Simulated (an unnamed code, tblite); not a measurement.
Removing and adding an electron: Ag(CO)Cl (AgCClO). Total charge 0; singlet. Geometry: PBE-D4/def2-TZVP. The unnamed code, gas phase; energy differences of separate SCF runs; the oxidised species was run as a doublet alone; the reduced species was run as a doublet alone.

Cartesian coordinates in Å:
```
Ag -0.3549 0.2480 -0.5498
C 0.6428 -0.4438 0.9837
O 1.2220 -0.8471 1.8781
Cl -1.5099 1.0429 -2.3120
```

In the def2 sets Ag takes a core potential; there is no spin–orbit coupling. The xTB rows come from tblite. Correlated methods freeze 7 core orbitals; core or outer-core shells of Ag are correlated, in sets that lack core-valence functions. HOMO above LUMO, or a gap near zero within one spin, warns that the state may not be the lowest or that an electron is smeared out.

| level | −HOMO (eV) | vertical IE (eV) | −LUMO (eV) | vertical EA (eV) | HOMO–LUMO gap (eV) | IE − EA (eV) | remarks |
| --- | --- | --- | --- | --- | --- | --- | --- |
| GFN1-xTB | 11.51 | 14.80 | 9.33 | 5.72 | 2.17 | 9.08 | – |
| HF/def2-TZVPP | – | 8.71 | – | – | – | – | test for broken spin undecided (singlet) |
| PBE-D4/def2-TZVP | 6.62 | 10.12 | 3.59 | – | 3.03 | – | gap within one spin near zero (+1 doublet) |
| PBE-D4/def2-TZVPD | 6.68 | – | 3.64 | 0.57 | 3.04 | – | HOMO above zero (-1 doublet) |
| PBE0-D4/def2-TZVPD | 7.78 | – | 2.73 | 0.64 | 5.05 | – | HOMO above zero (-1 doublet) |
| CCSD/def2-TZVPP | – | 9.78 | – | – | – | – | test for broken spin undecided (singlet) |

Estimate the rows for GFN2-xTB, r2SCAN-D4/def2-TZVP, r2SCAN-D4/def2-TZVPD, PBE0-D4/def2-TZVP, MP2/def2-TZVPP, CCSD(T)/def2-TZVPP.


| level | −HOMO (eV) | vertical IE (eV) | −LUMO (eV) | vertical EA (eV) | HOMO–LUMO gap (eV) | IE − EA (eV) | remarks |
| --- | --- | --- | --- | --- | --- | --- | --- |
| GFN2-xTB | 11.11 | 14.37 | 9.17 | 5.45 | 1.94 | 8.92 | – |
| r2SCAN-D4/def2-TZVP | 6.86 | 10.16 | 3.46 | – | 3.40 | – | – |
| r2SCAN-D4/def2-TZVPD | 6.90 | – | 3.49 | 0.62 | 3.41 | – | HOMO above zero (-1 doublet) |
| PBE0-D4/def2-TZVP | 7.73 | 10.08 | 2.69 | – | 5.04 | – | – |
| MP2/def2-TZVPP | – | 10.07 | – | – | – | – | test for broken spin undecided (singlet) |
| CCSD(T)/def2-TZVPP | – | 9.89 | – | – | – | – | test for broken spin undecided (singlet) |

   A HOMO above zero means that the electron is unbound at that level or that self-interaction error raises the level; the energy of removing that electron tells which. Raw xTB energy differences between charge states are shifted by several eV; the methods need an empirical correction for them.

Cost: timed runs behind this (inputs of 4 atoms), on Arm Neoverse V1. Of these: PBE-D4/def2-TZVP single point in the unnamed code (2 runs), 0.85 to 7.5 s each on 4 threads; PBE0-D4/def2-TZVP single point in the unnamed code (2 runs), 1.1 to 12 s each on 4 threads; PBE0-D4/def2-TZVPD single point in the unnamed code (2 runs), 1.8 to 15 s each on 4 threads; r2SCAN-D4/def2-TZVPD single point in the unnamed code (2 runs), 2.8 to 49 s each on 4 threads; CCSD(T)/def2-TZVPP single point in the unnamed code (2 runs), 45 s to 5.6 min each on 4 threads. The hosts were shared, so the times are rough. The unnamed code was a development build.
